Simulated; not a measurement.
The numbers below are computed, except where a source is named.
Task: Isoelectronic series with 73 electrons, each ion in its NIST ground configuration. Code: a radial shooting solver on a logarithmic mesh with Libxc functionals. Model: Dirac Kohn-Sham, PBE, spin-unpolarised, spherical densities, finite nucleus; open shells are shared between the two j in proportion to 2j + 1; Fermi nuclear charge, rms radius of each element as measured or else 0.836 A^(1/3) + 0.57 fm. Total energies (hartree) and mean radii <r> (bohr):

ion        configuration  E (hartree)   5d5/2   5d3/2
Ta     [Xe] 4f14 5d3 6s2  -15623.6004   2.306   2.194
Ac16+      [Xe] 4f14 5d5  -25691.3312  0.8756  0.8562
Bk24+      [Xe] 4f14 5d5  -31985.1382  0.7087  0.6916
Db32+      [Xe] 4f14 5d5  -39273.4639  0.5991  0.5829

Estimate the row of Tl8+ ([Xe] 4f14 5d5).

Result: E (hartree) -20265.9460; 5d5/2 1.182; 5d3/2 1.156.

Timing: 5 timed runs behind this needed 0.08 to 0.09 s of wall time each (median 0.08 s), on one thread (processor not recorded).
